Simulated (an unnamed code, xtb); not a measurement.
**Two structures of C5H9B**

Structure a: `BC[C@@H](C)C#C`, a singlet. Structure b: a singlet given by its coordinates. Both are isolated molecules in the gas phase, relaxed with PBE0-D3(BJ)/def2-SVP; the shapes shown needn't be the lowest conformers.

a (Å):

```xyz
15

C     0.0141   -0.4173   -1.6805
C     0.0747    0.3307   -0.3409
C    -0.4748   -0.4989    0.8214
C     1.4453    0.7699   -0.0737
C     2.5899    1.1080    0.1358
B     0.3814    0.3734   -2.9709
H     0.4260    1.5836   -2.9780
H     0.5588   -0.2198   -4.0110
H    -1.0320   -0.7439   -1.8758
H     0.5770   -1.3660   -1.6205
H    -0.5408    1.2439   -0.4366
H     0.1102   -1.4227    0.9482
H    -1.5217   -0.7795    0.6285
H    -0.4343    0.0603    1.7672
H     3.6011    1.4169    0.3245
```

b (Å):

```xyz
15

C    -0.5420   -1.2354    0.9292
C    -1.5385   -0.3526    0.5385
C    -1.8576    0.8466    0.7986
C     0.5877   -1.6514    0.0174
C     1.8345   -2.0501    0.7906
B    -0.4637    0.3924    1.6672
H    -0.6950    0.2760    2.8523
H     0.5369    0.9314    1.2433
H    -0.8362   -1.9752    1.6860
H    -2.5475    1.6652    0.6483
H     0.2458   -2.4996   -0.6015
H     0.8108   -0.8259   -0.6761
H     2.2135   -1.2049    1.3841
H     2.6333   -2.3771    0.1087
H     1.6273   -2.8802    1.4845
```

Close contacts (Å): C1–C2 1.39, C1–C4 1.51, C1–B6 1.79, C2–C3 1.27, C2–B6 1.73, C3–B6 1.70, C4–C5 1.52, C1–H9 1.10, C3–H10 1.08, C4–H11 1.10, C4–H12 1.10, C5–H13 1.10, C5–H14 1.10, C5–H15 1.10, B6–H7 1.21, B6–H8 1.21.

Energies in hartree; the thermal terms are from GFN2-xTB frequencies at re-optimised GFN2-xTB minima (ideal gas, soft modes damped towards free rotors, one conformer each, 298.15 K, 1 atm) and include the zero-point energy:

```
                              a           b
E, CCSD(T)/def2-SVP  −219.875974  −219.877793
    E, MP2/def2-SVP  −219.781862  −219.787305
  E, MP2/def2-TZVPP  −220.183272  −220.187178
  zero-point energy     0.120575     0.122805
       H(298 K) − E     0.129751     0.131136
       G(298 K) − E     0.088820     0.092140
```

Q: Correct the CCSD(T) difference for the basis set by the MP2 change, then work out ΔE, ΔE₀, ΔH and ΔG for a → b in kJ/mol (1 Eh = 2625.50 kJ/mol) and the equilibrium ratio [b]/[a].

A: 1. Differences b − a: CCSD(T) −0.001819, MP2 in the small set −0.005443, MP2 in the large set −0.003906 Eh.
2. ΔE = −0.001819 + (−0.003906 − (−0.005443)) = −0.000282 Eh = −0.74 kJ/mol.
3. ΔE₀ = ΔE + ΔZPE = −0.000282 + (+0.002230) Eh = +5.11 kJ/mol.
4. ΔH = ΔE + (+0.001385) Eh = +2.90 kJ/mol.
5. ΔG = ΔE + (+0.003320) Eh = +7.98 kJ/mol, so ΔS = (ΔH − ΔG)/T = −17.0 J/(mol K).
6. kT = 0.9442 mEh, so K = [b]/[a] = exp(−ΔG/kT) = exp(−3.22) ≈ 0.04.

Structure a is favoured at this temperature, against the order of the electronic energies. An error of 4 kJ/mol in ΔG would change K by a factor of 5. Mirror images and further conformers aren't counted.

Other levels gave ΔE = −31.0 (PBE0-D3(BJ)/def2-SVP); +59.7 (HF/def2-SVP); −14.3 (MP2/def2-SVP); −4.8 (CCSD(T)/def2-SVP) kJ/mol. The correlated steps freeze 6 core orbitals. Programs: unnamed code, xtb 6.7.1.

Wall times with 15 atoms in the input: unnamed code (10 runs), 0.72 s to 3.1 min each. They ran on 2 threads of AMD EPYC (Zen 3). The times give a sense of scale. The hosts were shared, so the times are rough. The unnamed code was a development build.
